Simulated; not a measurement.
C11H10O3S, SMILES C=Cc1cc(S(C)(=O)=O)c2ccoc2c1. Atoms are numbered in the order given.

```xyz
25

C      3.3469    -1.6979     2.7994
C      2.0632    -1.6490     2.3845
C      1.4945    -0.7800     1.3427
C      0.1094    -0.9041     1.0377
C     -0.5019    -0.1135     0.0637
S     -2.2542    -0.3548    -0.2932
C     -2.2262    -1.3916    -1.7813
O     -2.8293     0.9556    -0.6823
O     -2.8406    -1.1648     0.7997
C      0.2468     0.8542    -0.6390
C      0.0034     1.8505    -1.6503
C      1.2177     2.4502    -1.8709
O      2.2134     1.9267    -1.0843
C      1.6297     0.9509    -0.3216
C      2.2693     0.1702     0.6362
H      4.1339    -1.0563     2.3719
H      3.6560    -2.3930     3.5936
H      1.3341    -2.3260     2.8624
H     -0.5118    -1.6321     1.5815
H     -3.2897    -1.5295    -2.0544
H     -1.6807    -0.8618    -2.5835
H     -1.7530    -2.3591    -1.5348
H     -0.9588     2.0908    -2.1124
H      1.5309     3.2603    -2.5383
H      3.3416     0.3044     0.8336
```

Coordinates come from a PBE-D3(BJ)/def2-SVP optimisation. This is a generated structure with no PubChem entry under its InChIKey; it may be hypothetical. One conformer was computed; it need not be the lowest.

The numbers are results of PBE-D3(BJ)/def2-SVP, not measurements.

Each state was relaxed at this level (stationary points, no frequency check), unrestricted for open shells, gas phase, no zero-point terms. λ is the four-point inner reorganisation energy.

Problem. Estimate the ionisation, attachment and triplet energies that can be given, with their reorganisation energies. (The exact figures need the calculation; the answer reports its results.)

Solution. 
| quantity | at the neutral's geometry (eV) | adiabatic (eV) | at the other state's geometry (eV) | relaxation of that state (meV) | relaxation of the neutral (meV) | λ (meV) |
|---|---|---|---|---|---|---|
| ionisation energy | 7.90 | 7.76 | 7.61 | 145 | 151 | 295 |
| electron affinity | 0.43 | 0.59 | 0.76 | 166 | 168 | 334 |
| T1 energy | 2.68 | 2.36 | 2.03 | 318 | 328 | 646 |
